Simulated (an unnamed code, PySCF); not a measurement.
Reaction R1 + R2 → P1, each structure at its B3LYP-D3(BJ)/def2-TZVP stationary point, reached from a drawn start (curvature not checked).
R1, F4H2OSi (SMILES F[Si](F)(F)F.O) (charge 0, multiplicity 1):
```xyz
8

Si     0.774     0.626     0.507
F      1.694     1.593     1.346
F      1.707    -0.142    -0.487
F     -0.268     1.541    -0.233
F      0.083    -0.334     1.542
O     -0.948    -1.076    -0.952
H     -1.412    -1.661    -0.343
H     -1.630    -0.547    -1.380
```
P1, F4H4O2Si (SMILES F[Si](F)(F)F.O.O) (charge 0, multiplicity 1):
| atom | x (Å) | y (Å) | z (Å) |
|---|---|---|---|
| Si | 0.0573 | 0.0276 | 0.8336 |
| F | 0.9457 | 0.9987 | 1.7049 |
| F | 0.9987 | -0.8722 | -0.0396 |
| F | -0.9989 | 0.8739 | 0.0420 |
| F | -0.6991 | -0.8826 | 1.8780 |
| O | -1.7070 | -1.7828 | -0.6633 |
| H | -2.1577 | -2.2515 | 0.0475 |
| H | -2.3516 | -1.1561 | -1.0098 |
| O | 1.5922 | 1.7313 | -1.0013 |
| H | 2.1421 | 2.2339 | -0.3905 |
| H | 2.1785 | 1.0798 | -1.4015 |
R2: H2O (SMILES O), charge 0, multiplicity 1.

P less R. No zero-point or thermal terms. One arrangement of each flexible species, with no search for the lowest. No counterpoise correction.

Correlated levels freeze the cores.

Programs: unnamed code (Gaussian basis) for Hartree–Fock, density functionals and correlated methods; PySCF for the D3/D4 terms. No computed number here is a measurement.

```json
[
 {"level": "HF/aug-cc-pV(D+d)Z", "reaction energy (kcal/mol)": "-1.87"},
 {"level": "revPBE/def2-TZVPPD", "reaction energy (kcal/mol)": "0.07"},
 {"level": "r2SCAN-D3(BJ)/def2-TZVPPD", "reaction energy (kcal/mol)": "-3.89"},
 {"level": "PBE0-D4/def2-TZVPPD", "reaction energy (kcal/mol)": "-3.20"},
 {"level": "BHLYP/def2-TZVPPD", "reaction energy (kcal/mol)": "-2.31"},
 {"level": "CAM-B3LYP/def2-TZVPPD", "reaction energy (kcal/mol)": "-2.50"},
 {"level": "CAM-B3LYP-D4/def2-TZVPPD", "reaction energy (kcal/mol)": "[?]"},
 {"level": "B2PLYP/def2-TZVPPD", "reaction energy (kcal/mol)": "[?]"},
 {"level": "SCS-MP2/aug-cc-pV(T+d)Z", "reaction energy (kcal/mol)": "[?]"}
]
```

Q: Fill in the missing entries.

A: 
- CAM-B3LYP-D4/def2-TZVPPD, reaction energy (kcal/mol): -3.57
- B2PLYP/def2-TZVPPD, reaction energy (kcal/mol): -2.21
- SCS-MP2/aug-cc-pV(T+d)Z, reaction energy (kcal/mol): -2.91

The unnamed code is a program for electronic structure.
